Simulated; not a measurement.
Species: Kr4+. Configuration: [Ar] 3d10 4s2 4p2. Calculated with a radial shooting solver on a logarithmic mesh with Libxc functionals: scalar-relativistic Kohn-Sham, PBE, spin-polarised, spherical densities, point nucleus; open shells are filled with parallel spins first.

X-ray form factor f0, the Fourier transform of the density (f0(0) = 32):

| sin(theta)/lambda (1/angstrom) | f0 (electrons) |
|---|---|
| 0.05 | 31.690 |
| 0.1 | 30.812 |
| 0.15 | 29.502 |
| 0.2 | 27.933 |
| 0.25 | 26.265 |
| 0.3 | 24.613 |
| 0.4 | 21.571 |
| 0.5 | 18.916 |
| 0.6 | 16.559 |
| 0.8 | 12.606 |
| 1 | 9.749 |
| 1.25 | 7.574 |
| 1.5 | 6.385 |
| 2 | 5.056 |

The calculation behind this needed 0.2 s of wall time on one thread (processor not recorded).
